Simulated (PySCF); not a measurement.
## Basis-set dependence of population analyses: `N#C[SiH2][SiH2]C#N`

Compound: C2H4N2Si2.
Atom-mapped SMILES: `[N:1]#[C:2][SiH2:3][SiH2:4][C:5]#[N:6]` (hydrogens: H7, H8 on Si3; H9, H10 on Si4)

PBE0 throughout (PySCF), one geometry, spherical d and f functions. Geometry: PBE0-D3(BJ)/def2-SVP, one conformer, isolated molecule. Atoms taken as equivalent share a column and are averaged.

Mulliken charges (e):

```json
{"basis": "STO-3G", "functions": "42", "N1/N6": "-0.192", "C2/C5": "-0.130", "Si3/Si4": "+0.483", "H7/H8/H9/H10": "-0.080"}
{"basis": "6-31G", "functions": "70", "N1/N6": "-0.261", "C2/C5": "-0.116", "Si3/Si4": "+0.487", "H7/H8/H9/H10": "-0.055"}
{"basis": "pcSseg-0", "functions": "70", "N1/N6": "-0.357", "C2/C5": "-0.222", "Si3/Si4": "+0.507", "H7/H8/H9/H10": "+0.036"}
{"basis": "6-31G*", "functions": "100", "N1/N6": "-0.251", "C2/C5": "+0.013", "Si3/Si4": "+0.280", "H7/H8/H9/H10": "-0.021"}
{"basis": "cc-pVDZ", "functions": "112", "N1/N6": "-0.098", "C2/C5": "-0.145", "Si3/Si4": "+0.232", "H7/H8/H9/H10": "+0.006"}
{"basis": "def2-SVP", "functions": "112", "N1/N6": "-0.040", "C2/C5": "-0.244", "Si3/Si4": "+0.289", "H7/H8/H9/H10": "-0.002"}
{"basis": "aug-cc-pVDZ", "functions": "182", "N1/N6": "-0.321", "C2/C5": "-0.004", "Si3/Si4": "-0.294", "H7/H8/H9/H10": "+0.310"}
{"basis": "6-311+G(2d,p)", "functions": "202", "N1/N6": "-0.225", "C2/C5": "-0.083", "Si3/Si4": "+0.329", "H7/H8/H9/H10": "-0.010"}
{"basis": "def2-TZVP", "functions": "222", "N1/N6": "-0.019", "C2/C5": "-0.203", "Si3/Si4": "+0.157", "H7/H8/H9/H10": "+0.032"}
{"basis": "cc-pVTZ", "functions": "244", "N1/N6": "-0.048", "C2/C5": "-0.181", "Si3/Si4": "+0.206", "H7/H8/H9/H10": "+0.012"}
{"basis": "IGLO-III", "functions": "268", "N1/N6": "-0.310", "C2/C5": "+0.017", "Si3/Si4": "+0.512", "H7/H8/H9/H10": "-0.110"}
```

IAO charges (e):

```json
{"basis": "STO-3G", "functions": "42", "N1/N6": "-0.144", "C2/C5": "-0.188", "Si3/Si4": "+0.504", "H7/H8/H9/H10": "-0.086"}
{"basis": "6-31G", "functions": "70", "N1/N6": "-0.168", "C2/C5": "-0.131", "Si3/Si4": "+0.366", "H7/H8/H9/H10": "-0.034"}
{"basis": "pcSseg-0", "functions": "70", "N1/N6": "-0.167", "C2/C5": "-0.133", "Si3/Si4": "+0.346", "H7/H8/H9/H10": "-0.023"}
{"basis": "6-31G*", "functions": "100", "N1/N6": "-0.169", "C2/C5": "-0.155", "Si3/Si4": "+0.460", "H7/H8/H9/H10": "-0.068"}
{"basis": "cc-pVDZ", "functions": "112", "N1/N6": "-0.163", "C2/C5": "-0.158", "Si3/Si4": "+0.454", "H7/H8/H9/H10": "-0.066"}
{"basis": "def2-SVP", "functions": "112", "N1/N6": "-0.161", "C2/C5": "-0.160", "Si3/Si4": "+0.460", "H7/H8/H9/H10": "-0.070"}
{"basis": "aug-cc-pVDZ", "functions": "182", "N1/N6": "-0.179", "C2/C5": "-0.148", "Si3/Si4": "+0.456", "H7/H8/H9/H10": "-0.064"}
{"basis": "6-311+G(2d,p)", "functions": "202", "N1/N6": "-0.179", "C2/C5": "-0.155", "Si3/Si4": "+0.478", "H7/H8/H9/H10": "-0.072"}
{"basis": "def2-TZVP", "functions": "222", "N1/N6": "-0.176", "C2/C5": "-0.159", "Si3/Si4": "+0.484", "H7/H8/H9/H10": "-0.074"}
{"basis": "cc-pVTZ", "functions": "244", "N1/N6": "-0.174", "C2/C5": "-0.157", "Si3/Si4": "+0.473", "H7/H8/H9/H10": "-0.071"}
{"basis": "IGLO-III", "functions": "268", "N1/N6": "-0.178", "C2/C5": "-0.157", "Si3/Si4": "+0.482", "H7/H8/H9/H10": "-0.073"}
```

Hirshfeld charges (e):

```tsv
basis	functions	N1/N6	C2/C5	Si3/Si4	H7/H8/H9/H10
STO-3G	42	-0.170	-0.075	+0.357	-0.056
6-31G	70	-0.169	-0.044	+0.291	-0.039
pcSseg-0	70	-0.169	-0.051	+0.306	-0.043
6-31G*	100	-0.175	-0.030	+0.291	-0.043
cc-pVDZ	112	-0.168	-0.039	+0.303	-0.048
def2-SVP	112	-0.173	-0.034	+0.307	-0.050
aug-cc-pVDZ	182	-0.183	-0.039	+0.310	-0.044
6-311+G(2d,p)	202	-0.184	-0.038	+0.311	-0.044
def2-TZVP	222	-0.182	-0.035	+0.306	-0.045
cc-pVTZ	244	-0.180	-0.035	+0.305	-0.045
IGLO-III	268	-0.187	-0.037	+0.311	-0.043
```

ESP-fitted charges (e):

```json
{"basis": "STO-3G", "functions": "42", "N1/N6": "-0.367", "C2/C5": "+0.204", "Si3/Si4": "+0.245", "H7/H8/H9/H10": "-0.041"}
{"basis": "6-31G", "functions": "70", "N1/N6": "-0.386", "C2/C5": "+0.228", "Si3/Si4": "+0.225", "H7/H8/H9/H10": "-0.033"}
{"basis": "pcSseg-0", "functions": "70", "N1/N6": "-0.386", "C2/C5": "+0.205", "Si3/Si4": "+0.254", "H7/H8/H9/H10": "-0.036"}
{"basis": "6-31G*", "functions": "100", "N1/N6": "-0.344", "C2/C5": "+0.179", "Si3/Si4": "+0.212", "H7/H8/H9/H10": "-0.023"}
{"basis": "cc-pVDZ", "functions": "112", "N1/N6": "-0.330", "C2/C5": "+0.168", "Si3/Si4": "+0.190", "H7/H8/H9/H10": "-0.014"}
{"basis": "def2-SVP", "functions": "112", "N1/N6": "-0.342", "C2/C5": "+0.182", "Si3/Si4": "+0.202", "H7/H8/H9/H10": "-0.021"}
{"basis": "aug-cc-pVDZ", "functions": "182", "N1/N6": "-0.375", "C2/C5": "+0.220", "Si3/Si4": "+0.168", "H7/H8/H9/H10": "-0.007"}
{"basis": "6-311+G(2d,p)", "functions": "202", "N1/N6": "-0.367", "C2/C5": "+0.204", "Si3/Si4": "+0.180", "H7/H8/H9/H10": "-0.009"}
{"basis": "def2-TZVP", "functions": "222", "N1/N6": "-0.366", "C2/C5": "+0.209", "Si3/Si4": "+0.180", "H7/H8/H9/H10": "-0.011"}
{"basis": "cc-pVTZ", "functions": "244", "N1/N6": "-0.358", "C2/C5": "+0.199", "Si3/Si4": "+0.184", "H7/H8/H9/H10": "-0.013"}
{"basis": "IGLO-III", "functions": "268", "N1/N6": "-0.370", "C2/C5": "+0.216", "Si3/Si4": "+0.165", "H7/H8/H9/H10": "-0.006"}
```

Some averages cover members that differ in this geometry, most widely: Si3/Si4, ESP-fitted in pcSseg-0 +0.239 to +0.268 e.

Q: Which scheme is steadiest as the basis changes?

A: Largest range over the bases for any column: Hirshfeld 0.07 e, ESP-fitted 0.09 e, IAO 0.16 e, Mulliken 0.81 e. Hirshfeld charges move least and Mulliken charges most, counted in e. Without the minimal STO-3G basis the ranges are Hirshfeld 0.02, ESP-fitted 0.09, IAO 0.14, Mulliken 0.81 e.

Q: How much do the charges still move between the two largest bases, cc-pVTZ and IGLO-III?

A: At most, over all atoms: Mulliken 0.307 e, IAO 0.009 e, Hirshfeld 0.008 e, ESP-fitted 0.019 e.

Q: What do the same runs give for the total energy, the frontier levels and the dipole moment?

A: 
```
        basis  energy (Eh)  HOMO (eV)  LUMO (eV)  μ (D)
       STO-3G    -757.5664      -7.06       3.09   5.33
        6-31G    -766.4516      -9.21      -0.99   5.49
     pcSseg-0    -765.4880      -9.57      -1.25   5.80
       6-31G*    -766.5708      -9.07      -1.10   5.27
      cc-pVDZ    -766.6178      -9.07      -1.15   5.16
     def2-SVP    -766.2831      -9.17      -1.25   5.20
  aug-cc-pVDZ    -766.6315      -9.21      -1.37   5.57
6-311+G(2d,p)    -766.6824      -9.25      -1.46   5.58
    def2-TZVP    -766.7000      -9.21      -1.43   5.46
      cc-pVTZ    -766.6968      -9.19      -1.35   5.39
     IGLO-III    -766.7017      -9.25      -1.45   5.52
```

The dipole is fixed by the density alone, so its range of 0.64 D shows that the density itself changes with the basis, not only its division among atoms.

Time and hardware: 11 timed runs behind this (inputs of 10 atoms) took 3.2 to 41 s of wall time each (median 11 s), on one thread of Arm Neoverse V1. Of these: PBE0/STO-3G NMR shielding, 3.2 s; PBE0/6-31G NMR shielding, 6.4 s; PBE0/def2-SVP NMR shielding, 8.8 s; PBE0/aug-cc-pVDZ NMR shielding, 20 s; PBE0/cc-pVTZ NMR shielding, 36 s; PBE0/IGLO-III NMR shielding, 41 s. Each time covers all that its run computed. The hosts were shared with other jobs, which can slow a run.
